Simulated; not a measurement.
Values are calculated unless marked as measured or tabulated.
Species: Cm. Configuration: [Rn] 5f7 6d1 7s2.

Code: a radial shooting solver on a logarithmic mesh with Libxc functionals. Model: scalar-relativistic Kohn-Sham, BLYP, spin-polarised, spherical densities, finite nucleus; open shells are filled with parallel spins first (spin-orbit coupling, left out, can overturn this in heavy ions); Fermi nuclear charge, rms radius 5.8153 fm.

Energy parts (eV):
total: -849017.63
kinetic: 1015958.72
electron-nucleus: -2164881.67
Hartree: 313816.94
exchange-correlation: -13911.62

Orbitals (lengths in bohr, moments of r in powers of bohr):
[
 {"orbital": "1s down", "occ.": "1", "eigenvalue (eV)": "-128711.8", "<1/r>": "132.6", "<r^2>": "0.0002317"},
 {"orbital": "1s up", "occ.": "1", "eigenvalue (eV)": "-128711.8", "<1/r>": "132.6", "<r^2>": "0.0002317"},
 {"orbital": "2s up", "occ.": "1", "eigenvalue (eV)": "-24471.04", "<1/r>": "31.29", "<r^2>": "0.003441"},
 {"orbital": "2s down", "occ.": "1", "eigenvalue (eV)": "-24471.00", "<1/r>": "31.29", "<r^2>": "0.003441"},
 {"orbital": "2p up", "occ.": "3", "eigenvalue (eV)": "-20027.44", "<1/r>": "25.51", "<r^2>": "0.003148"},
 {"orbital": "2p down", "occ.": "3", "eigenvalue (eV)": "-20027.41", "<1/r>": "25.51", "<r^2>": "0.003148"},
 {"orbital": "3s up", "occ.": "1", "eigenvalue (eV)": "-6265.899", "<1/r>": "11.49", "<r^2>": "0.02205"},
 {"orbital": "3s down", "occ.": "1", "eigenvalue (eV)": "-6265.071", "<1/r>": "11.49", "<r^2>": "0.02205"},
 {"orbital": "3p up", "occ.": "3", "eigenvalue (eV)": "-5044.410", "<1/r>": "9.879", "<r^2>": "0.02404"},
 {"orbital": "3p down", "occ.": "3", "eigenvalue (eV)": "-5043.539", "<1/r>": "9.880", "<r^2>": "0.02404"},
 {"orbital": "3d up", "occ.": "5", "eigenvalue (eV)": "-4050.043", "<1/r>": "9.118", "<r^2>": "0.02010"},
 {"orbital": "3d down", "occ.": "5", "eigenvalue (eV)": "-4049.354", "<1/r>": "9.119", "<r^2>": "0.02009"},
 {"orbital": "4s up", "occ.": "1", "eigenvalue (eV)": "-1638.069", "<1/r>": "5.030", "<r^2>": "0.1008"},
 {"orbital": "4s down", "occ.": "1", "eigenvalue (eV)": "-1637.523", "<1/r>": "5.029", "<r^2>": "0.1008"},
 {"orbital": "4p up", "occ.": "3", "eigenvalue (eV)": "-1239.535", "<1/r>": "4.376", "<r^2>": "0.1190"},
 {"orbital": "4p down", "occ.": "3", "eigenvalue (eV)": "-1239.080", "<1/r>": "4.376", "<r^2>": "0.1190"},
 {"orbital": "4d up", "occ.": "5", "eigenvalue (eV)": "-861.4959", "<1/r>": "3.952", "<r^2>": "0.1291"},
 {"orbital": "4d down", "occ.": "5", "eigenvalue (eV)": "-860.9896", "<1/r>": "3.952", "<r^2>": "0.1291"},
 {"orbital": "4f up", "occ.": "7", "eigenvalue (eV)": "-469.7206", "<1/r>": "3.613", "<r^2>": "0.1250"},
 {"orbital": "4f down", "occ.": "7", "eigenvalue (eV)": "-468.9189", "<1/r>": "3.613", "<r^2>": "0.1249"},
 {"orbital": "5s up", "occ.": "1", "eigenvalue (eV)": "-373.7837", "<1/r>": "2.299", "<r^2>": "0.4213"},
 {"orbital": "5s down", "occ.": "1", "eigenvalue (eV)": "-371.1451", "<1/r>": "2.308", "<r^2>": "0.4191"},
 {"orbital": "5p up", "occ.": "3", "eigenvalue (eV)": "-248.1277", "<1/r>": "1.971", "<r^2>": "0.5391"},
 {"orbital": "5p down", "occ.": "3", "eigenvalue (eV)": "-244.7301", "<1/r>": "1.979", "<r^2>": "0.5359"},
 {"orbital": "5d up", "occ.": "5", "eigenvalue (eV)": "-121.9660", "<1/r>": "1.648", "<r^2>": "0.7365"},
 {"orbital": "5d down", "occ.": "5", "eigenvalue (eV)": "-117.9352", "<1/r>": "1.655", "<r^2>": "0.7329"},
 {"orbital": "6s up", "occ.": "1", "eigenvalue (eV)": "-56.9141", "<1/r>": "0.9883", "<r^2>": "2.008"},
 {"orbital": "6s down", "occ.": "1", "eigenvalue (eV)": "-53.1597", "<1/r>": "0.9768", "<r^2>": "2.050"},
 {"orbital": "6p up", "occ.": "3", "eigenvalue (eV)": "-26.6745", "<1/r>": "0.7744", "<r^2>": "3.153"},
 {"orbital": "6p down", "occ.": "3", "eigenvalue (eV)": "-23.8485", "<1/r>": "0.7563", "<r^2>": "3.296"},
 {"orbital": "5f up", "occ.": "7", "eigenvalue (eV)": "-7.8443", "<1/r>": "1.096", "<r^2>": "1.824"},
 {"orbital": "7s up", "occ.": "1", "eigenvalue (eV)": "-4.5992", "<1/r>": "0.3323", "<r^2>": "16.15"},
 {"orbital": "7s down", "occ.": "1", "eigenvalue (eV)": "-3.9770", "<1/r>": "0.3155", "<r^2>": "17.89"},
 {"orbital": "5f down", "occ.": "0", "eigenvalue (eV)": "-3.9146", "<1/r>": "1.068", "<r^2>": "2.071"},
 {"orbital": "6d up", "occ.": "1", "eigenvalue (eV)": "-2.2288", "<1/r>": "0.4259", "<r^2>": "11.62"},
 {"orbital": "6d down", "occ.": "0", "eigenvalue (eV)": "-1.2041", "<1/r>": "0.3731", "<r^2>": "16.37"}
]

The highest occupied level is 6d up at -2.229 eV. The configuration is held as typed, so some empty levels lie below it. The electron density at the nucleus is 9.655e+06 e/bohr^3 (large components only). For comparison, the ionisation energy in NIST's Atomic Spectra Database is 5.992 eV (measured). In exact Kohn-Sham theory the highest level is minus the ionisation energy, but local and semilocal functionals leave it too shallow, through self-interaction and a potential that decays too fast; potentials with the right tail come closer. The spin density at the nucleus is 0.34 e/bohr^3 (1s 0.08, 2s -3.47, 3s -23.14, 4s 22.49, 5s -88.37, 6s 64.39, 7s 28.36). Spin moment in Bohr magnetons: 8.

Run time: the calculation behind this needed 0.3 s (wall time) on one thread (processor not recorded).
